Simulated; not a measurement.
Correlation energies from several functionals, in hartree. Species: Ra+ [Rn] 7s1; Sb3+ [Kr] 4d10 5s2; P [Ne] 3s2 3p3. Calculated with a radial shooting solver on a logarithmic mesh with Libxc functionals: non-relativistic Kohn-Sham, exchange-only B88, spin-polarised, spherical densities, point nucleus. Every spin shell is full or empty, so the densities are truly spherical. Functionals are evaluated on that one density, not self-consistently.

| functional | Ra+ | Sb3+ | P |
|---|---|---|---|
| PW92 | -9.1459 | -4.7267 | -1.1118 |
| VWN5 | -9.1820 | -4.7474 | -1.1175 |
| PZ | -9.1567 | -4.7256 | -1.1070 |
| Chachiyo | -9.0494 | -4.6665 | -1.0893 |
| PBEsol | -6.0431 | -2.9660 | -0.61473 |
| LYP | -4.7312 | -2.4950 | -0.56682 |
| AM05 | -8.6302 | -4.4057 | -1.0060 |
| OP (B88) | -4.6413 | -2.4260 | -0.54250 |
| revTPSS | -5.4437 | -2.6534 | -0.54348 |
| SCAN | -5.4377 | -2.6177 | -0.52293 |
| r2SCAN | -5.4584 | -2.6332 | -0.52763 |
| B95 | -6.7347 | -3.2226 | -0.59971 |
| Tao-Mo | -5.2850 | -2.5352 | -0.47703 |

Time and hardware: 3 timed runs behind this needed 0.2 to 0.57 s of wall time each, on one thread (processor not recorded).
